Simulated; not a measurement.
The chlorine ion Cl+, 16 electrons, occupied as [Ne] 3s2 3p4 (the NIST ground configuration).

All-electron calculation, scalar-relativistic Kohn-Sham, AM05, spin-polarised, spherical densities, point nucleus; open shells are filled with parallel spins first. Program: a radial shooting solver on a logarithmic mesh with Libxc functionals.

Energy parts (hartree):
| part | energy |
|---|---|
| total | -459.77843 |
| kinetic | 461.61030 |
| electron-nucleus | -1090.77906 |
| Hartree | 195.92626 |
| exchange-correlation | -26.53593 |

Orbitals (lengths in bohr, moments of r in powers of bohr; r(90%) holds 90 % of the orbital's charge):
orbital  occ.  eigenvalue (hartree)      <r>  r(90%)
1s up       1             -101.2730  0.09116   0.163
1s down     1             -101.2590  0.09115   0.163
2s up       1              -9.72648   0.4452   0.697
2s down     1              -9.71303   0.4449   0.696
2p up       3              -7.50719   0.4073   0.677
2p down     3              -7.48851   0.4070   0.676
3s up       1              -1.20793    1.486    2.23
3s down     1              -1.12655    1.499    2.26
3p up       3              -0.74241    1.690    2.61
3p down     1              -0.66766    1.728    2.69

The highest occupied level is 3p down at -18.168 eV. Spin moment in Bohr magnetons: 2. The density falls to 0.001 e/bohr^3 at r = 3.56 bohr.

The calculation behind this took 0.16 s of wall time on one thread (processor not recorded).
